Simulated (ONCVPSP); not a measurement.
**Pseudopotential generation for curium (Cm): ONCV, LDA (Perdew-Zunger), scalar-relativistic.**

The input file (ONCVPSP 4.0.1):

```
# ATOM AND REFERENCE CONFIGURATION
# atsym  z   nc   nv     iexc    psfile
  Cm 96.00   13    4        3      upf
#
#   n    l    f
    1    0    2.00
    2    0    2.00
    2    1    6.00
    3    0    2.00
    3    1    6.00
    3    2   10.00
    4    0    2.00
    4    1    6.00
    4    2   10.00
    4    3   14.00
    5    0    2.00
    5    1    6.00
    5    2   10.00
    5    3    7.00
    6    0    2.00
    6    1    6.00
    6    2    1.00
#
# PSEUDOPOTENTIAL AND OPTIMIZATION
# lmax
    3
#
#   l,   rc,      ep,       ncon, nbas, qcut
    0    2.40    0.00    4    7    4.10
    1    2.55    0.00    4    8    6.80
    2    2.35    0.00    5    8    4.20
    3    1.75    0.00    4    8   10.90
#
# LOCAL POTENTIAL
# lloc, lpopt,  rc(5),   dvloc0
    4    1    1.45    0.00
#
# VANDERBILT-KLEINMAN-BYLANDER PROJECTORs
# l, nproj, debl
    0    3    3.30
    1    2    1.10
    2    2    1.10
    3    2    3.50
#
# MODEL CORE CHARGE
# icmod, fcfact, rcfact
    3    3.25    1.35
#
# LOG DERIVATIVE ANALYSIS
# epsh1, epsh2, depsh
   -4.00    5.00    0.02
#
# OUTPUT GRID
# rlmax, drl
    6.00    0.01
#
# TEST CONFIGURATIONS
# ncnf
    4
# nvcnf
#   n    l    f
    5
    5    3    7.00
    6    0    2.00
    6    1    6.00
    6    2    1.00
    7    0    2.00
#
    5
    5    3    7.00
    6    0    2.00
    6    1    6.00
    6    2    1.00
    7    0    1.00
#
    4
    5    3    7.00
    6    0    2.00
    6    1    6.00
    6    2    0.00
#
    5
    5    3    7.00
    6    0    2.00
    6    1    6.00
    6    2    0.00
    7    0    2.00
#
```

Command:

```bash
oncvpsp.x < Cm.dat > Cm.out
```

Output (shortened: citation, most of the input echo, consistency checks and plot data are left out):

```
ONCVPSP  (Optimized Norm-Conservinng Vanderbilt PSeudopotential)
scalar-relativistic version 4.0.1

#   n    l    f        energy (Ha)
    1    0    2.00    -4.7371862E+03
    2    0    2.00    -9.0100000E+02
    2    1    6.00    -7.3624380E+02
    3    0    2.00    -2.3106511E+02
    3    1    6.00    -1.8584337E+02
    3    2   10.00    -1.4935320E+02
    4    0    2.00    -6.0791211E+01
    4    1    6.00    -4.6057765E+01
    4    2   10.00    -3.2193108E+01
    4    3   14.00    -1.7810848E+01
    5    0    2.00    -1.4275582E+01
    5    1    6.00    -9.6070131E+00
    5    2   10.00    -4.9623372E+00
    5    3    7.00    -7.6778440E-01
    6    0    2.00    -2.5837524E+00
    6    1    6.00    -1.4718616E+00
    6    2    1.00    -5.4376164E-01

Reference configufation results
  iterations    24
  all-electron total energy (Ha)   -3.12096349D+04

Begin loop to  construct optimized pseudo wave functions
and semi-local pseudopoentials for all angular momenta

WARNING wellstate: moderately localized bound state found for n= 7 l=  0
WARNING scattering state with energy  0.05000000
WARNING will be used for the first projector

   Wellstate for l =  0  n =  8
     eigenvalue =   0.0500
     asymptotic potential =   0.5500
     half-point radius =  5.2686

   Wellstate for l =  0  n = 10
     eigenvalue =   3.3500
     asymptotic potential =   3.8500
     half-point radius =  4.2555

Calculating optimized projector #   1

 for l=   0

    Fraction of norm inside rc  0.981424
    Optimizing pswf for qcut=   4.10 a_B^-1,  ecut=   8.41 Ha
    Residual kinetic energy error=  1.22D-04 Ha

    Energy error per electron        Cutoff
         Ha          eV             Ha
         0.01000     0.27211        2.77
         0.00100     0.02721        6.03
         0.00010     0.00272        9.71
         0.00001     0.00027       22.00

Calculating optimized projector #   2

 for l=   0

    Fraction of norm inside rc  0.122236
    Optimizing pswf for qcut=   4.10 a_B^-1,  ecut=   8.41 Ha
    Residual kinetic energy error=  6.73D-04 Ha

    Energy error per electron        Cutoff
         Ha          eV             Ha
         0.01000     0.27211        2.99
         0.00100     0.02721        7.84
         0.00010     0.00272       23.38
         0.00001     0.00027       30.11

Calculating optimized projector #   3

 for l=   0

    Fraction of norm inside rc  0.075844
    Optimizing pswf for qcut=   4.10 a_B^-1,  ecut=   8.41 Ha
    Residual kinetic energy error=  1.96D-02 Ha

    Energy error per electron        Cutoff
         Ha          eV             Ha
         0.01000     0.27211        9.10
         0.00100     0.02721       19.24
         0.00010     0.00272       34.97
         0.00001     0.00027       40.02

WARNING wellstate: negative energy specified for n= 7 l=  1
WARNING scattering state with energy  0.25000000
WARNING will be used for the first projector

   Wellstate for l =  1  n =  8
     eigenvalue =   0.2500
     asymptotic potential =   0.7500
     half-point radius =  5.6503

Calculating optimized projector #   1

 for l=   1

    Fraction of norm inside rc  0.930378
    Optimizing pswf for qcut=   6.80 a_B^-1,  ecut=  23.10 Ha
    Residual kinetic energy error=  8.85D-09 Ha

    Energy error per electron        Cutoff
         Ha          eV             Ha
         0.01000     0.27211        4.39
         0.00100     0.02721       10.95
         0.00010     0.00272       14.21
         0.00001     0.00027       16.66

Calculating optimized projector #   2

 for l=   1

    Fraction of norm inside rc  0.107225
    Optimizing pswf for qcut=   6.80 a_B^-1,  ecut=  23.10 Ha
    Residual kinetic energy error=  1.18D-08 Ha

    Energy error per electron        Cutoff
         Ha          eV             Ha
         0.01000     0.27211        4.19
         0.00100     0.02721       11.11
         0.00010     0.00272       14.90
         0.00001     0.00027       17.65

   Wellstate for l =  2  n =  8
     eigenvalue =   0.5562
     asymptotic potential =   1.0562
     half-point radius =  6.0630

Calculating optimized projector #   1

 for l=   2

    Fraction of norm inside rc  0.456685
    Optimizing pswf for qcut=   4.19 a_B^-1,  ecut=   8.79 Ha
    Residual kinetic energy error=  2.62D-04 Ha

    Energy error per electron        Cutoff
         Ha          eV             Ha
         0.01000     0.27211        4.20
         0.00100     0.02721        5.72
         0.00010     0.00272       19.43
         0.00001     0.00027       37.66

Calculating optimized projector #   2

 for l=   2

    Fraction of norm inside rc  0.100706
    Optimizing pswf for qcut=   4.19 a_B^-1,  ecut=   8.79 Ha
    Residual kinetic energy error=  1.78D-04 Ha

    Energy error per electron        Cutoff
         Ha          eV             Ha
         0.01000     0.27211        4.51
         0.00100     0.02721        5.99
         0.00010     0.00272       11.17
         0.00001     0.00027       42.30

   Wellstate for l =  3  n =  8
     eigenvalue =   2.7322
     asymptotic potential =   3.2322
     half-point radius =  3.9057

Calculating optimized projector #   1

 for l=   3

    Fraction of norm inside rc  0.852945
    Optimizing pswf for qcut=  10.91 a_B^-1,  ecut=  59.49 Ha
    Residual kinetic energy error=  1.04D-07 Ha

    Energy error per electron        Cutoff
         Ha          eV             Ha
         0.01000     0.27211       36.85
         0.00100     0.02721       43.36
         0.00010     0.00272       48.62
         0.00001     0.00027       52.68

Calculating optimized projector #   2

 for l=   3

    Fraction of norm inside rc  0.083038
    Optimizing pswf for qcut=  10.91 a_B^-1,  ecut=  59.49 Ha
    Residual kinetic energy error=  7.34D-07 Ha

    Energy error per electron        Cutoff
         Ha          eV             Ha
         0.01000     0.27211       35.95
         0.00100     0.02721       43.93
         0.00010     0.00272       50.17
         0.00001     0.00027       54.80

Construct Vanderbilt / Kleinmman-Bylander projectors

B matrix Hermiticity error, ll=   0
   1   2   -2.9689E-04
   1   3   -6.4430E-04
   2   3   -1.5296E-04

  Orthonormal projector coefficients  1.0063E+01  3.6211E+00  8.0391E-01

B matrix Hermiticity error, ll=   1
   1   2   -1.5693E-04

  Orthonormal projector coefficients  6.0161E+00  9.7714E-01

B matrix Hermiticity error, ll=   2
   1   2   -6.8986E-05

  Orthonormal projector coefficients  4.0044E+00  6.2631E-01

B matrix Hermiticity error, ll=   3
   1   2    4.5085E-04

  Orthonormal projector coefficients -8.0287E+00 -2.2951E+00

Model core correction analysis
  based on d2Exc/dn_idn_j

d2excae - all-electron derivatives

   -1.515531D-02   -1.470743D-02   -1.136515D-02   -5.667433D-03
   -1.470775D-02   -1.987581D-02   -1.638315D-02   -6.618146D-03
   -1.136549D-02   -1.638290D-02   -1.826784D-02   -1.244757D-02
   -5.666580D-03   -6.617411D-03   -1.244551D-02   -2.422742D-02

d2excps - pseudofunction derivatives with no core correction

   -2.928168D-02   -2.605241D-02   -1.747945D-02   -6.894643D-03
   -2.605217D-02   -2.961567D-02   -1.794075D-02   -6.978493D-03
   -1.747907D-02   -1.794056D-02   -1.981860D-02   -1.313977D-02
   -6.893822D-03   -6.978442D-03   -1.313874D-02   -2.459157D-02

rms 2nd derivative error    6.315686E-03

rmatch, rhocmatch    1.0327   11.2089

Teter function model core charge with specified parameters

d2excps - pseudofunction derivatives with core correction

   -2.145126D-02   -1.899923D-02   -1.445805D-02   -6.384413D-03
   -1.899908D-02   -1.928606D-02   -1.504065D-02   -6.491697D-03
   -1.445748D-02   -1.504023D-02   -1.811708D-02   -1.273589D-02
   -6.383528D-03   -6.491591D-03   -1.273483D-02   -2.446551D-02

rms 2nd derivative error    2.510721E-03

Pseudoatom total energy  -96.239840

Diagnostic tests using Vanderbilt-Kleinman-Bylander pseudopotentials
  1 or more projectors used as specified by nproj input data

   l    rcore       rmatch      e in        delta e   norm test  slope test

   0   2.4004725   2.4733561  -2.5837524   0.0000011   1.0001813   1.0001681
   0   2.4004725   2.4733561   0.0500000   0.0000076   1.0001558   1.0001558
   0   2.4004725   2.4733561   3.3500000   0.0000368   1.0003825   1.0003825

   1   2.5637432   2.6415840  -1.4718616  -0.0000001   1.0001058   1.0001071
   1   2.5637432   2.6415840   0.2500000   0.0000115   1.0001639   1.0001639

   2   2.3577774   2.4293646  -0.5437616   0.0000009   1.0000451   1.0000529
   2   2.3577774   2.4293646   0.5562384   0.0000009   1.0002236   1.0002236

   3   1.7587404   1.8121396  -0.7677844  -0.0000020   1.0001979   1.0002012
   3   1.7587404   1.8121396   2.7322156   0.0001026   1.0002474   1.0002474

 Testing for bound ghosts
   n   l    E NL Schr. Eq   E Basis Diag.   E Cutoff

   1   0       -2.583751       -2.583751     46.10

   2   1       -1.471862       -1.471861     46.34

   3   2       -0.543761       -0.542607     61.82

   4   3       -0.767786       -0.767534    125.88

 Testing for highly-localized positive-energy ghosts
       l    <radius>/rc     E Basis Diag.   E Cutoff

       0        0.275886        5.223253     46.10  WARNING - GHOST(+)

       1        0.949506        4.799622     46.34  WARNING - GHOST(+)

Test configuration 0

   n   l     f        eae           eps        diff
   1   0  2.0000-4737.18621331
   2   0  2.0000 -900.99999992
   2   1  6.0000 -736.24380458
   3   0  2.0000 -231.06510667
   3   1  6.0000 -185.84336602
   3   2 10.0000 -149.35319659
   4   0  2.0000  -60.79121082
   4   1  6.0000  -46.05776487
   4   2 10.0000  -32.19310761
   4   3 14.0000  -17.81084828
   5   0  2.0000  -14.27558242
   5   1  6.0000   -9.60701308
   5   2 10.0000   -4.96233715
   5   3  7.0000   -0.76778440   -0.76778643   -2.04D-06
   6   0  2.0000   -2.58375242   -2.58375136    1.06D-06
   6   1  6.0000   -1.47186158   -1.47186167   -9.06D-08
   6   2  1.0000   -0.54376164   -0.54376069    9.45D-07

    Total energies and differences
      AE_ref= -3.12096349D+04  AE_tst= -3.12096349D+04  dif=  0.00D+00
      PS_ref= -9.62398398D+01  PS_tst= -9.62398398D+01  dif=  5.02D-12
      PSP excitation error= -5.02D-12

Test configuration 1

   n   l     f        eae           eps        diff
   1   0  2.0000-4736.66831508
   2   0  2.0000 -900.48458594
   2   1  6.0000 -735.72836616
   3   0  2.0000 -230.55079794
   3   1  6.0000 -185.32906263
   3   2 10.0000 -148.83893175
   4   0  2.0000  -60.27667764
   4   1  6.0000  -45.54321494
   4   2 10.0000  -31.67859608
   4   3 14.0000  -17.29645621
   5   0  2.0000  -13.76126640
   5   1  6.0000   -9.09258181
   5   2 10.0000   -4.44770174
   5   3  7.0000   -0.25423265   -0.25279555    1.44D-03
   6   0  2.0000   -2.06808950   -2.06615959    1.93D-03
   6   1  6.0000   -0.95910777   -0.95957420   -4.66D-04
   6   2  1.0000   -0.08012597   -0.08046881   -3.43D-04
   7   0  2.0000   -0.17311249   -0.17296296    1.50D-04

    Total energies and differences
      AE_ref= -3.12096349D+04  AE_tst= -3.12103895D+04  dif= -7.55D-01
      PS_ref= -9.62398398D+01  PS_tst= -9.69946154D+01  dif= -7.55D-01
      PSP excitation error=  2.19D-04

Test configuration 2

   n   l     f        eae           eps        diff
   1   0  2.0000-4736.90858480
   2   0  2.0000 -900.72384963
   2   1  6.0000 -735.96763944
   3   0  2.0000 -230.78969367
   3   1  6.0000 -185.56795772
   3   2 10.0000 -149.07780123
   4   0  2.0000  -60.51567793
   4   1  6.0000  -45.78222347
   4   2 10.0000  -31.91758936
   4   3 14.0000  -17.53540797
   5   0  2.0000  -14.00021275
   5   1  6.0000   -9.33157654
   5   2 10.0000   -4.68677461
   5   3  7.0000   -0.49305444   -0.49219026    8.64D-04
   6   0  2.0000   -2.30769600   -2.30655165    1.14D-03
   6   1  6.0000   -1.19800471   -1.19826290   -2.58D-04
   6   2  1.0000   -0.29754640   -0.29776703   -2.21D-04
   7   0  1.0000   -0.37443114   -0.37431538    1.16D-04

    Total energies and differences
      AE_ref= -3.12096349D+04  AE_tst= -3.12101180D+04  dif= -4.83D-01
      PS_ref= -9.62398398D+01  PS_tst= -9.67231636D+01  dif= -4.83D-01
      PSP excitation error=  1.95D-04

Test configuration 3

   n   l     f        eae           eps        diff
   1   0  2.0000-4737.56026654
   2   0  2.0000 -901.37474943
   2   1  6.0000 -736.61858619
   3   0  2.0000 -231.43731847
   3   1  6.0000 -186.21553925
   3   2 10.0000 -149.72571953
   4   0  2.0000  -61.16317848
   4   1  6.0000  -46.42973397
   4   2 10.0000  -32.56510195
   4   3 14.0000  -18.18260385
   5   0  2.0000  -14.64719317
   5   1  6.0000   -9.97884983
   5   2 10.0000   -5.33484256
   5   3  7.0000   -1.13734194   -1.13604906    1.29D-03
   6   0  2.0000   -2.95649731   -2.95361354    2.88D-03
   6   1  6.0000   -1.83492492   -1.83471366    2.11D-04

    Total energies and differences
      AE_ref= -3.12096349D+04  AE_tst= -3.12089369D+04  dif=  6.98D-01
      PS_ref= -9.62398398D+01  PS_tst= -9.55413477D+01  dif=  6.98D-01
      PSP excitation error= -4.86D-04

Test configuration 4

   n   l     f        eae           eps        diff
   1   0  2.0000-4736.95624977
   2   0  2.0000 -900.77357210
   2   1  6.0000 -736.01737088
   3   0  2.0000 -230.83842411
   3   1  6.0000 -185.61667125
   3   2 10.0000 -149.12676741
   4   0  2.0000  -60.56426982
   4   1  6.0000  -45.83083442
   4   2 10.0000  -31.96625483
   4   3 14.0000  -17.58397450
   5   0  2.0000  -14.04910092
   5   1  6.0000   -9.38069947
   5   2 10.0000   -4.73650259
   5   3  7.0000   -0.54242788   -0.54016447    2.26D-03
   6   0  2.0000   -2.35883052   -2.35447071    4.36D-03
   6   1  6.0000   -1.24531639   -1.24602103   -7.05D-04
   7   0  2.0000   -0.39621507   -0.39594570    2.69D-04

    Total energies and differences
      AE_ref= -3.12096349D+04  AE_tst= -3.12101903D+04  dif= -5.55D-01
      PS_ref= -9.62398398D+01  PS_tst= -9.67947433D+01  dif= -5.55D-01
      PSP excitation error= -4.90D-04
```

The run took about 6.5 s on one core of a shared server CPU.
